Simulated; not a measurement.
Trial structure: GaCl3 (intended: SMILES [Cl][Ga]([Cl])[Cl]), positions of Ga1 and Cl3 exchanged; pre-relaxed with PBE0-D3(BJ)/def2-TZVP. The geometry shown is the pre-relaxed one.

```xyz
4

Ga    -0.8667     1.6289    -0.9567
Cl    -2.1448    -0.2104    -0.6727
Cl     0.5655    -0.6821     0.4721
Cl     2.4460    -0.7363     1.1573
```
Charge 0, spin multiplicity 1.

Question: Describe the outcome of relaxing it with frozen-core MP2/def2-TZVP, restricted.

Answer: After 7 energy evaluations the energy has fallen by 0.35 kcal/mol and it ends as a complex of ClGa + Cl2 (closest contact Cl2···Cl3 3.2 Å), SMILES ClCl.[Cl][Ga]. The end point (Cs): minimum of the loosely bound pieces.

Final geometry:
```xyz
4

Ga    -1.0116     1.6979    -1.0354
Cl    -2.1989    -0.1567    -0.7133
Cl     0.6673    -0.7417     0.5318
Cl     2.5432    -0.7995     1.2168
```

Another start of this set ends 98.8 kcal/mol lower at this level (the intended structure, SMILES [Cl][Ga]([Cl])[Cl]; D3h). Distances between the pieces and their soft modes are only loosely converged. Bonds are judged by distance (1.2 times the sum of covalent radii, 1.32 for bridging hydrogen, 1.5 where pieces are held stiffly; atoms across a flat four-ring of two O, N, S or halogen bridges, and doubly bridged s-block atoms, are not joined).
